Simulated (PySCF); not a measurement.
This PySCF input asks for the NMR shieldings of SMILES C1C(C)(B[Si](C)(N)N)C1, C₅H₁₅BN₂Si; the geometry comes from GFN2-xTB.

```python
import basis_set_exchange as bse
import numpy as np
from pyscf import gto, dft
from pyscf.prop import nmr

atoms = """
C     2.836355    0.922514    0.763135
C     1.593030    0.156668    0.334321
B     0.216187    0.809459    0.569067
Si   -1.505810    0.079105   -0.024306
C    -2.446477    1.280897   -1.194499
N    -2.449371   -0.283296    1.410277
N    -1.442302   -1.358813   -1.011456
C     1.703890   -1.360533    0.478260
C     1.786090   -0.759219   -0.870341
H     2.895327    1.873831    0.236731
H     3.746074    0.361556    0.553947
H     2.802651    1.131568    1.831391
H     0.217956    1.840069    1.136585
H    -2.527270    2.270292   -0.754170
H    -1.941638    1.389711   -2.148861
H    -3.455772    0.932843   -1.397699
H    -2.424022    0.376463    2.171270
H    -3.399893   -0.600473    1.288661
H    -2.256636   -1.588723   -1.559199
H    -1.081792   -2.203760   -0.598049
H     0.814829   -1.905957    0.750901
H     2.606494   -1.736447    0.937994
H     0.950827   -0.890376   -1.539001
H     2.749538   -0.717614   -1.357404
"""
names = dict.fromkeys(["C", "B", "Si", "N", "H"], "pcSseg-1")
basis = {el: gto.basis.parse(bse.get_basis(n, elements=[el], fmt="nwchem")) for el, n in names.items()}
mol = gto.M(atom=atoms, basis=basis, charge=0, verbose=0)
mf = dft.RKS(mol, xc="PBE0")
mf.grids.level = 2
mf.grids.alignment = dft.numint.BLKSIZE   # the property module wants whole blocks of grid points
mf.conv_tol = 1e-9
mf.kernel()

calc = nmr.RKS(mf)   # GIAO
C = mf.mo_coeff
Co = C[:, mf.mo_occ > 0]
resp = mf.gen_response(singlet=True, hermi=2)
def vind(x):   # induced exchange potential for any number of trial vectors
    d = np.einsum("pi,xij,qj->xpq", C, 2 * x.reshape(-1, C.shape[1], Co.shape[1]), Co, optimize=True)
    return np.einsum("xpq,pi,qj->xij", resp(d - d.transpose(0, 2, 1)), C, Co, optimize=True).ravel()
mo1, _ = nmr.rhf.solve_mo1(calc, with_cphf=vind)
sigma = calc.kernel(mo1)
for i, s in enumerate(sigma):   # ppm
    w = np.linalg.eigvalsh((s + s.T) / 2)
    print("%2d %-2s iso %8.1f  s11 %8.1f  s22 %8.1f  s33 %8.1f" % (i, mol.atom_pure_symbol(i), w.mean(), *w))
```

Q: Give the expected output.

A: 
```
 0 C  iso    156.8  s11    123.6  s22    159.3  s33    187.6
 1 C  iso    155.1  s11     85.9  s22    175.4  s33    204.0
 2 B  iso      0.3  s11    -76.2  s22    -46.8  s33    124.0
 3 Si iso    366.2  s11    324.7  s22    366.4  s33    407.5
 4 C  iso    183.1  s11    175.2  s22    180.0  s33    194.1
 5 N  iso    239.8  s11    201.8  s22    251.6  s33    266.1
 6 N  iso    240.8  s11    215.9  s22    230.7  s33    275.7
 7 C  iso    162.9  s11    128.4  s22    170.4  s33    190.0
 8 C  iso    161.6  s11    125.1  s22    170.1  s33    189.5
 9 H  iso     29.7  s11     25.6  s22     27.1  s33     36.4
10 H  iso     31.7  s11     26.6  s22     30.2  s33     38.4
11 H  iso     29.7  s11     25.6  s22     27.0  s33     36.4
12 H  iso     22.6  s11     13.8  s22     26.4  s33     27.7
13 H  iso     31.7  s11     27.7  s22     28.9  s33     38.6
14 H  iso     31.7  s11     27.2  s22     30.0  s33     38.0
15 H  iso     31.8  s11     28.2  s22     29.6  s33     37.7
16 H  iso     31.7  s11     24.7  s22     27.4  s33     43.1
17 H  iso     31.6  s11     25.2  s22     27.8  s33     42.0
18 H  iso     31.4  s11     24.3  s22     28.4  s33     41.5
19 H  iso     31.8  s11     24.6  s22     29.1  s33     41.7
20 H  iso     30.4  s11     23.4  s22     29.0  s33     38.8
21 H  iso     30.7  s11     25.0  s22     28.1  s33     39.0
22 H  iso     28.9  s11     20.7  s22     26.6  s33     39.3
23 H  iso     30.8  s11     25.1  s22     28.4  s33     38.9
```

These numbers come from an equivalent density-fitted implementation of the same equations, which agrees with the script to about 0.01 ppm for H and up to a few tenths of a ppm for heavy atoms, so last digits may differ.

Size and cost of the density-fitted run: 235 basis functions, 99 s wall time on 1 thread of an Arm Neoverse N1, shared host; peak memory 1.1 GiB.
